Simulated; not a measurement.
Reaction (ligand exchange at the Al–O bond): `O=[CH][AlH][OH]` + H–F → `O=[CH][AlH][F]` + H₂O

Isolated molecules relaxed with PBE0-D4/def2-TZVP; ΔE leaves out vibrations. CCSD(T)/CBS adds triple-zeta CCSD(T) − MP2 to the extrapolated MP2 energy (def2 sets, frozen cores). This one scheme is used for every species. Functionals use def2-TZVPP. B3LYP here is the variant with VWN-RPA as its local correlation; programs differ in this. Each species was taken in one conformer, which may not be the lowest.

(1) Is it downhill or uphill in electronic energy at CCSD(T)/CBS, and by how much? (An estimate is asked.)

(2) What do these levels give: PBE-D4, BLYP-D4, r2SCANh-D4, ωB97X-V, B2PLYP, BLYP, B3LYP, BHLYP, CCSD/def2-SVP, CCSD/def2-TZVPP, MP2/def2-QZVPP, MP2/CBS(def2)? (Estimate.)

Largest T1 diagnostic among the species: 0.015.

Results:

(1) The calculation gave: Downhill: ΔE = -11.2 kcal/mol.

(2) Computed: PBE-D4 -10.8, BLYP-D4 -11.4, r2SCANh-D4 -11.1, ωB97X-V -11.3, B2PLYP -11.4, BLYP -12.0, B3LYP -11.7, BHLYP -11.8, CCSD/def2-SVP -12.1, CCSD/def2-TZVPP -11.0, MP2/def2-QZVPP -11.0, MP2/CBS(def2) -11.0 kcal/mol.

Leaving LDA and LC-ωPBE aside and taking each functional with its dispersion term where it has one, the values, not all of them listed here, spread over 1.1 kcal/mol, from B97M-V to HSE06-D4. LDA lies +1.2 kcal/mol from PBE without D4. At CCSD(T), def2-SVP lies −0.7 kcal/mol from the extrapolated value and def2-TZVPP +0.4 kcal/mol.

Wall-clock times of runs on species here (2 to 7 atoms): CCSD(T)/def2-SVP single point (4 runs), 0.15 to 1.7 s each; CCSD(T)/def2-QZVPP single point (2 runs), 0.75 to 1.4 s each; B97M-V/def2-TZVPP single point (4 runs), 0.45 to 7 s each; PBE0-D4/def2-TZVP vibrational analysis (4 runs), 0.8 to 73 s each. They ran on 2 threads of Arm Neoverse V1 (where recorded). Some hosts were shared with other jobs. The program was a development build.
